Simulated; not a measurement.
Reactions of `[SiH3]CC[SeH]`.

Computed with an electronic-structure code on PBE0-D4/def2-TZVP structures; ΔE is electronic, products minus reactants. CCSD(T)/CBS is the MP2 limit (def2-TZVPP, def2-QZVPP) plus CCSD(T) − MP2 in def2-TZVPP, frozen cores. This one scheme is used for every species. For As, Se outer-core shells are correlated without core-valence functions, which leaves a few kJ/mol of doubt a bond. Scalar relativity is left out up to krypton. Each species was taken in one conformer, which may not be the lowest.

Problem. Order these by ΔE at CCSD(T)/CBS, lowest first. (An estimate is asked.)
A. `[SiH3]CC[SeH]` + `[F][AlH][SH]` → `[F][AlH][S][SiH3]` + `CC[SeH]`
B. `[SiH3]CC[SeH]` + `B[AsH2]` → `B[AsH]C[SiH3]` + `C[SeH]`
C. `[SiH3]CC[SeH]` + `CC(C)=N` → `CC(=N)C[SeH]` + `CC[SiH3]`
D. `[SiH3]CC[SeH]` + `CS[Si]O` → `CS[Si]O[SiH3]` + `CC[SeH]`
E. `[SiH3]CC[SeH]` + `[OH][Al]([O][SiH3])[O][SiH3]` → `[SiH3][O][Al]([O][SiH3])[O][SiH3]` + `CC[SeH]`
F. `[SiH3]CC[SeH]` + `N=CS` → `[SiH3]/N=C\S` + `CC[SeH]`
G. `[SiH3]CC[SeH]` + `B1CN1` → `[SiH3]N1BC1` + `CC[SeH]`

Solution. E (-116.4 kJ/mol), D (-100.5 kJ/mol), G (-79.9 kJ/mol), A (-69.4 kJ/mol), F (-46.0 kJ/mol), B (-19.9 kJ/mol), C (+4.4 kJ/mol).

Largest T1 diagnostic: 0.015, for `[SiH3]/N=C\S`.

Wall times of runs on species here: CCSD(T)/def2-QZVPP single point (4 runs), 8 s to 8.6 min each. They ran on 2 threads of AMD EPYC 7R13 or Intel Xeon Platinum 8581C (where recorded), plus one NVIDIA H100 GPU for 2 of the runs. Some shared hosts and GPUs; development build.
